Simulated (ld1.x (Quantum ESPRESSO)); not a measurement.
# Cr ultrasoft: all-electron and pseudo phase curves

chromium, ultrasoft, made with ld1.x (Quantum ESPRESSO) 7.5 (LDA (PZ), scalar-relativistic). Core [Ne] 3s2, reference 3p6 3d5 4s1 4p0. Waves: 4s (bound): rcut 2.80, rcutus 3.00 bohr; 4s channel at 1.7 Ry: rcut 2.80, rcutus 3.00 bohr; 3p (bound): rcut 1.55, rcutus 1.85 bohr; 4p (bound, empty): rcut 1.55, rcutus 1.85 bohr; 3d (bound): rcut 1.90, rcutus 2.30 bohr; 3d channel at 1.75 Ry: rcut 1.90, rcutus 2.30 bohr. Local part: all-electron potential smoothed inside 1.70 bohr (lloc = -1). Core correction: none. Augmentation charge: built from norm-conserving waves at rcut, not smoothed further.

The phase is arctan(r·u′/u) with u = r·R(r), unwrapped; energies in Ry, scanned from -5 to 5 Ry. A pole is an energy at which the radial function vanishes at the test radius. The pseudo phase is shifted by a multiple of π to meet the all-electron one at the reference energy, and phase errors are pseudo minus all-electron; the curves can meet again beyond the range given. Levels narrower than the energy grid can be missing from the lists of poles. n/a: not evaluated, since a narrow level or a reset projector energy made the automatic matching unsafe.

Task: For each channel, where are the poles, and over which energies does the pseudopotential scatter like the atom?

Result:

```json
{"channel": "s", "radius (bohr)": "3.25", "reference energy (Ry)": "-0.31", "poles, all-electron": "0.68", "poles, pseudo": "-0.06, 1.22", "unbroken range about the reference energy with phases within 0.05 rad": "-0.4 to -0.2", "phase error 1 Ry above the reference energy (rad)": "-2.801"}
{"channel": "p", "radius (bohr)": "3.25", "reference energy (Ry)": "-0.08", "poles, all-electron": "1.39", "poles, pseudo": "2.46, 3.06", "unbroken range about the reference energy with phases within 0.05 rad": "n/a", "phase error 1 Ry above the reference energy (rad)": "n/a"}
{"channel": "d", "radius (bohr)": "3.25", "reference energy (Ry)": "-0.23", "poles, all-electron": "-0.14, 2.70", "poles, pseudo": "-0.13, 4.18", "unbroken range about the reference energy with phases within 0.05 rad": "below 0.2", "phase error 1 Ry above the reference energy (rad)": "+0.265"}
```

A Bessel basis up to 400 Ry misses an occupied level by 0.92 Ry, so cutoffs and ghosts were not judged.

Phases in the s channel:

```
E (Ry)  all-electron  pseudo
 -5.00         1.425   1.408
 -4.48         1.415   1.395
 -3.96         1.404   1.378
 -3.44         1.389   1.357
 -2.92         1.369   1.328
 -2.40         1.341   1.287
 -1.88         1.297   1.221
 -1.36         1.213   1.100
 -0.84         0.977   0.799
 -0.32        -0.439  -0.440
  0.20        -1.391  -3.361
  0.72        -1.581  -4.397
  1.24        -1.684  -4.728
  1.76        -1.792  -6.750
  2.28        -1.998  -7.553
  2.80        -2.853  -7.672
  3.32        -4.192  -7.728
  3.84        -4.487  -7.762
  4.36        -4.593  -7.786
  4.88        -4.651  -7.805
```

Cost: the run behind this took 1.7 s (wall time) on one thread (processor not recorded).
